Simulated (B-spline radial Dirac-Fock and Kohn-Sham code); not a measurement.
Photoemission from Og at Al Kα (taken as 1486.9 eV), detector at θ = 90°, φ = 0°

System: the free oganesson atom in the configuration [Rn] 5f14 6d10 7s2 7p6 (predicted ground configuration). Calculated with a B-spline atomic structure program, using Dirac-Hartree-Slater photoionisation with a Latter tail; cross sections with all multipoles, angular parameters from the dipole term and its interference with E2. Thresholds are orbital energies of the model. For linearly polarised light dσ/dΩ = σ/(4π) [1 + β P₂(cos θ) + (δ + γ cos²θ) sin θ cos φ], with θ from the polarisation vector and φ the angle between the beam and the projection of the electron momentum on the plane normal to the polarisation. The dipole factor is 1 + βP₂ and the non-dipole term is the rest of the bracket. Open shells are filled statistically over j.

```
subshell  threshold (eV)  σ (kb)      β      γ       δ  dipole factor  non-dipole term  dσ/dΩ (kb/sr)
   4f5/2          1334.6    1040   0.56  -0.04  -0.003          0.722           -0.003           59.7
   4f7/2          1286.1    1310   0.43  -0.04  -0.011          0.786           -0.011           80.5
      5s          1046.9    16.1  -0.37   0.12   0.041          1.186           +0.041           1.57
   5p1/2           927.8    10.1   0.45   0.08   0.052          0.773           +0.052          0.667
   5p3/2           610.0    57.3   0.27   0.28   0.075          0.865           +0.075           4.29
   5d3/2           431.2    64.0   0.18   0.21   0.080          0.910           +0.080           5.03
   5d5/2           387.9     107   0.92   0.33   0.030          0.538           +0.030           4.82
   5f5/2           172.1     137   0.87  -0.03   0.005          0.566           +0.005           6.23
   5f7/2           161.8     177   0.94  -0.05   0.009          0.532           +0.009           7.61
      6s           229.4    4.85  -0.10   0.43   0.027          1.051           +0.027          0.416
   6p1/2           181.9    2.56   0.00   0.59  -0.013          0.999           -0.013          0.201
   6p3/2           104.3    14.8   0.55   0.37   0.028          0.727           +0.028          0.888
   6d3/2           45.33    12.3   0.42   0.25   0.028          0.792           +0.028          0.806
   6d5/2           37.85    19.2   1.12   0.28   0.004          0.439           +0.004          0.678
      7s           30.85   0.946  -0.04   0.49   0.024          1.018           +0.024         0.0784
   7p1/2           17.89   0.402   0.00   0.71  -0.027          1.001           -0.027         0.0311
   7p3/2            7.63    1.61   0.59   0.38   0.022          0.707           +0.022         0.0932
```
